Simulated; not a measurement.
Reactions of C2H8GeO2 (`C[O][GeH2][O]C`).

Computed with an electronic-structure code on PBE0-D4/def2-TZVP structures; ΔE is electronic, products minus reactants. CCSD(T)/CBS is the MP2 limit (def2-TZVPP, def2-QZVPP) plus CCSD(T) − MP2 in def2-TZVPP, frozen cores. This one scheme is used for every species. Triplets are unrestricted, without spin–orbit coupling. Elements past krypton have def2 core potentials. For Ge, I outer-core shells are correlated without core-valence functions, which leaves a few kJ/mol of doubt a bond. Scalar relativity is left out up to krypton. One conformer a species, not always the lowest.

Q: Order these by ΔE at CCSD(T)/CBS, lowest first. (Estimate.)
A. `C[O][GeH2][O]C` + `CC(=O)CC=O` → `CC(=O)CC(C)=O` + `C[O][GeH2][OH]`
B. `C[O][GeH2][O]C` + H₂ → `C[O][GeH3]` + CH₃OH
C. `C[O][GeH2][O]C` + `CSBO` → `CSB(C)O` + `C[O][GeH2][OH]`
D. `C[O][GeH2][O]C` + BH₃ → `[BH2][GeH2][O]C` + CH₃OH
E. `C[O][GeH2][O]C` → `[CH2]` (triplet) + `C[O][GeH2][OH]`
F. `C[O][GeH2][O]C` + HI → `C[O][GeH2][I]` + CH₃OH
G. `C[O][GeH2][O]C` + `NB(Cl)Cl` → `CNB(Cl)Cl` + `C[O][GeH2][OH]`
H. `C[O][GeH2][O]C` → `C[O][GeH3]` + `C=O`

A: C (-1.04 eV), A (-0.88 eV), F (-0.41 eV), G (-0.20 eV), B (+0.29 eV), D (+0.51 eV), H (+1.58 eV), E (+4.00 eV).

Largest T1 diagnostic: 0.015, for `C=O`.

Wall times of runs on species here (2 to 15 atoms): PBE0-D4/def2-TZVPP single point (17 runs), 0.05 to 9 s each; PBE0-D4/def2-TZVP vibrational analysis (16 runs), 0.15 s to 7.5 min each. They ran on 2 to 8 threads of various AMD EPYC, Arm Neoverse and Intel Xeon processors (where recorded). Some hosts were shared with other jobs. The program was a development build.
